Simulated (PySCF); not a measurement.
ClGaH₃N. Atoms are numbered in the order given.

```xyz
6

Ga    -0.4019    -0.3846     0.0000
H     -1.9208    -0.6736     0.0000
Cl     0.3150     1.6404     0.0000
N      0.9114    -1.6157     0.0000
H      1.8872    -1.3728     0.0000
H      0.7559    -2.6086     0.0000
```
Charge 0, spin multiplicity 1.

Coordinates come from a PBE0-D3(BJ)/def2-TZVP optimisation. One conformer was computed; it need not be the lowest.

Calculation: PySCF with PBE0/def2-TZVPD.

Mulliken values depend strongly on the basis, most of all with diffuse functions as here. ESP charges are fitted to the potential on shells at 1.4 to 2.0 van der Waals radii. Atomic charges (e):

| atom | meta-Löwdin | IAO | ESP fit | Mulliken |
|---|---|---|---|---|
| Ga1 | 0.57 | 0.74 | 0.72 | 0.43 |
| H2 | (withheld) | -0.13 | -0.15 | -0.14 |
| Cl3 | -0.33 | -0.34 | -0.31 | -0.34 |
| N4 | (withheld) | -0.82 | -1.02 | -0.33 |
| H5 | (withheld) | 0.28 | 0.38 | 0.20 |
| H6 | (withheld) | 0.28 | 0.38 | 0.19 |

**Question.** What belongs in the gaps? (An estimate is asked for; the answer gives what the named calculation found.)

**Answer.** 
- H2, meta-Löwdin: -0.06
- N4, meta-Löwdin: -0.67
- H5, meta-Löwdin: 0.24
- H6, meta-Löwdin: 0.24
